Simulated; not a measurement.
Neutral astatine, configuration [Hg] 6p5. Method: non-relativistic Kohn-Sham, exchange-only LDA, spin-unpolarised, spherical densities, point nucleus; relativity is left out, which matters for an element this heavy; computed with a radial shooting solver on a logarithmic mesh with Libxc functionals.

Normalised radial functions P(r) = r R(r), r in bohr:

```
   r/bohr * 4f (the largest magnitude, 1.62, reaches the edge; | marks zero)
0.0009338 *
 0.001276 *
 0.001729 *
 0.002343 *
 0.003176 *
 0.004304 *
  0.00588 *
 0.007969 *
   0.0108 *
  0.01464 *
     0.02 *
   0.0271 *
  0.03673 |*
  0.04978 | *
  0.06746 |   *
  0.09216 |         *
   0.1249 |                   *
   0.1693 |                                 *
   0.2294 |                                               *
   0.3134 |                                                      *
   0.4248 |                                                 *
   0.5757 |                                  *
   0.7802 |                 *
    1.057 |     *
    1.445 |*
    1.958 *
    2.653 *
    3.596 *
    4.912 *
    6.658 *
    9.023 *
```

4f: eigenvalue -217.63 eV, 0 radial nodes, <r> = 0.410 bohr, 90 % of the charge inside 0.642 bohr.

The run behind this took 0.85 s (wall time) on one thread (processor not recorded).
